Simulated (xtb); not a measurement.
xtb input (GFN2-xTB):

```bash
xtb mol.xyz --gfn 2 --ohess tight --chrg 0 --uhf 2
```
mol.xyz:
```
3

Se     0.00941273     0.02745969     0.91932293
Cl     1.04010648     1.23670851    -0.44868489
Cl    -1.03143597    -1.21990147    -0.48567059
```

Output:

```
-----------------------------------------------------------
     |                   =====================                   |
     |                           x T B                           |
     |                   =====================                   |
     |                         S. Grimme                         |
     |          Mulliken Center for Theoretical Chemistry        |
     |                    University of Bonn                     |
      -----------------------------------------------------------

   xtb is free software: you can redistribute it and/or modify it under
   the terms of the GNU Lesser General Public License as published by
   the Free Software Foundation, either version 3 of the License, or
   (at your option) any later version.

   xtb is distributed in the hope that it will be useful,
   but WITHOUT ANY WARRANTY; without even the implied warranty of
   MERCHANTABILITY or FITNESS FOR A PARTICULAR PURPOSE.  See the
   GNU Lesser General Public License for more details.

   Cite this work as:
   * C. Bannwarth, E. Caldeweyher, S. Ehlert, A. Hansen, P. Pracht,
     J. Seibert, S. Spicher, S. Grimme, WIREs Comput. Mol. Sci., 2020, 11,
     e01493. DOI: 10.1002/wcms.1493

   for GFN2-xTB:
   * C. Bannwarth, S. Ehlert and S. Grimme., J. Chem. Theory Comput., 2019,
     15, 1652-1671. DOI: 10.1021/acs.jctc.8b01176
   for GFN1-xTB:
   * S. Grimme, C. Bannwarth, P. Shushkov, J. Chem. Theory Comput., 2017,
     13, 1989-2009. DOI: 10.1021/acs.jctc.7b00118
   for GFN0-xTB:
   * P. Pracht, E. Caldeweyher, S. Ehlert, S. Grimme, ChemRxiv, 2019, preprint.
     DOI: 10.26434/chemrxiv.8326202.v1
   for GFN-FF:
   * S. Spicher and S. Grimme, Angew. Chem. Int. Ed., 2020, 59, 15665-15673.
     DOI: 10.1002/anie.202004239

   for ALPB and GBSA implicit solvation:
   * S. Ehlert, M. Stahn, S. Spicher, S. Grimme, J. Chem. Theory Comput.,
     2021, 17, 4250-4261. DOI: 10.1021/acs.jctc.1c00471

   for ddCOSMO and CPCM-X implicit solvation:
   * M. Stahn, S. Ehlert, S. Grimme, J. Phys. Chem. A,
     2023, XX, XXXX-XXXX. DOI: 10.1021/acs.jpca.3c04382

   for DFT-D4:
   * E. Caldeweyher, C. Bannwarth and S. Grimme, J. Chem. Phys., 2017,
     147, 034112. DOI: 10.1063/1.4993215
   * E. Caldeweyher, S. Ehlert, A. Hansen, H. Neugebauer, S. Spicher,
     C. Bannwarth and S. Grimme, J. Chem. Phys., 2019, 150, 154122.
     DOI: 10.1063/1.5090222
   * E. Caldeweyher, J.-M. Mewes, S. Ehlert and S. Grimme, Phys. Chem. Chem. Phys.
     2020, 22, 8499-8512. DOI: 10.1039/D0CP00502A

   for sTDA-xTB:
   * S. Grimme and C. Bannwarth, J. Chem. Phys., 2016, 145, 054103.
     DOI: 10.1063/1.4959605

   in the mass-spec context:
   * V. Asgeirsson, C. Bauer and S. Grimme, Chem. Sci., 2017, 8, 4879.
[...]
 q only:        0.550       0.657       0.530
   full:        0.542       0.646       0.360       2.329
molecular quadrupole (traceless):
                xx          xy          yy          xz          yz          zz
 q only:       -0.425      -1.313      -0.865      -0.786      -0.915       1.290
  q+dip:       -0.398      -1.128      -0.771      -0.620      -0.721       1.169
   full:       -0.212      -1.637      -0.768      -1.007      -1.188       0.979

           -------------------------------------------------
          |                Geometry Summary                 |
           -------------------------------------------------

      molecular mass/u    :      149.8652637
   center of mass at/Å    :        0.0380699       0.0557286       0.3120920
  moments of inertia/u·Å² :        0.9400188E+02   0.2081066E+03   0.3021084E+03
rotational constants/cm⁻¹ :        0.1793329E+00   0.8100481E-01   0.5579994E-01

 * 1 selected distances

     #   Z          #   Z                                           value/Å
     1  34 Se       2  17 Cl                                      2.0906016 (max)

 * 1 distinct bonds (by element types)

   Z      Z             #   av. dist./Å        max./Å        min./Å
  17 Cl  34 Se          1     2.0906016     2.0906016     2.0906016

           -------------------------------------------------
          |               Frequency Printout                |
           -------------------------------------------------
 projected vibrational frequencies (cm⁻¹)
eigval :       -0.00    -0.00     0.00     0.00     0.00     0.00
eigval :       86.76   236.59   400.95
 reduced masses (amu)
   1: 37.47   2: 62.28   3: 58.27   4: 56.89   5: 51.01   6: 43.16   7: 41.27   8: 50.37
   9: 48.87
 IR intensities (km·mol⁻¹)
   1:  0.45   2:  0.24   3:  0.02   4:  0.03   5:  0.47   6:  0.64   7:  1.60   8:  3.97
   9: 13.28
 Raman intensities (Ä⁴*amu⁻¹)
   1:  0.00   2:  0.00   3:  0.00   4:  0.00   5:  0.00   6:  0.00   7:  0.00   8:  0.00
   9:  0.00
 output can be read by thermo (or use thermo option).
 writing <g98.out> molden fake output.
 recommended (thermochemical) frequency scaling factor: 1.0
           -------------------------------------------------
          |             Thermodynamic Functions             |
           -------------------------------------------------

cs  symmetry found (for desy threshold:  0.10E+00) used in thermo

          ...................................................
          :                      SETUP                      :
          :.................................................:
          :  # frequencies                           3      :
          :  # imaginary freq.                       0      :
          :  linear?                             false      :
          :  only rotor calc.                    false      :
          :  symmetry                               cs      :
          :  rotational number                       1      :
          :  scaling factor                  1.0000000      :
Note: The following floating-point exceptions are signalling: IEEE_UNDERFLOW_FLAG IEEE_DENORMAL
normal termination of xtb
          :  rotor cutoff                   50.0000000 cm⁻¹ :
          :  imag. cutoff                  -20.0000000 cm⁻¹ :
          :.................................................:

    mode    ω/cm⁻¹     T·S(HO)/kcal·mol⁻¹    T·S(FR)/kcal·mol⁻¹   T·S(vib)
   ------------------------------------------------------------------------
       1     86.76    -1.11264 ( 90.07%)    -0.89300 (  9.93%)    -1.09082
       2    236.59    -0.54512 ( 99.80%)    -0.59599 (  0.20%)    -0.54522
   ------------------------------------------------------------------------

   temp. (K)  partition function   enthalpy   heat capacity  entropy
                                   cal/mol     cal/K/mol   cal/K/mol   J/K/mol
 298.15  VIB   5.02                  987.920      5.114      6.447
         ROT  0.186E+06              888.752      2.981     27.090
         INT  0.932E+06             1876.673      8.095     33.537
         TR   0.178E+28             1481.254      4.968     40.905
         TOT                        3357.9268    13.0629    74.4424   311.4669

       T/K    H(0)-H(T)+PV         H(T)/Eh          T*S/Eh         G(T)/Eh
   ------------------------------------------------------------------------
    298.15    0.535120E-02    0.700127E-02    0.353700E-01   -0.283687E-01
   ------------------------------------------------------------------------

         :::::::::::::::::::::::::::::::::::::::::::::::::::::
         ::                  THERMODYNAMIC                  ::
         :::::::::::::::::::::::::::::::::::::::::::::::::::::
         :: total free energy         -12.273540482426 Eh   ::
         ::.................................................::
         :: total energy              -12.245171777450 Eh   ::
         :: zero point energy           0.001650075483 Eh   ::
         :: G(RRHO) w/o ZPVE           -0.030018780459 Eh   ::
         :: G(RRHO) contrib.           -0.028368704976 Eh   ::
         :::::::::::::::::::::::::::::::::::::::::::::::::::::

optimized geometry written to: xtbopt.xyz

           -------------------------------------------------
          | TOTAL ENERGY              -12.245171777450 Eh   |
          | TOTAL ENTHALPY            -12.238170505068 Eh   |
          | TOTAL FREE ENERGY         -12.273540482426 Eh   |
          | GRADIENT NORM               0.000045534272 Eh/α |
          | HOMO-LUMO GAP               2.090112818876 eV   |
           -------------------------------------------------

------------------------------------------------------------------------
------------------------------------------------------------------------
 total:
 SCF:
 ANC optimizer:
 analytical hessian:
```
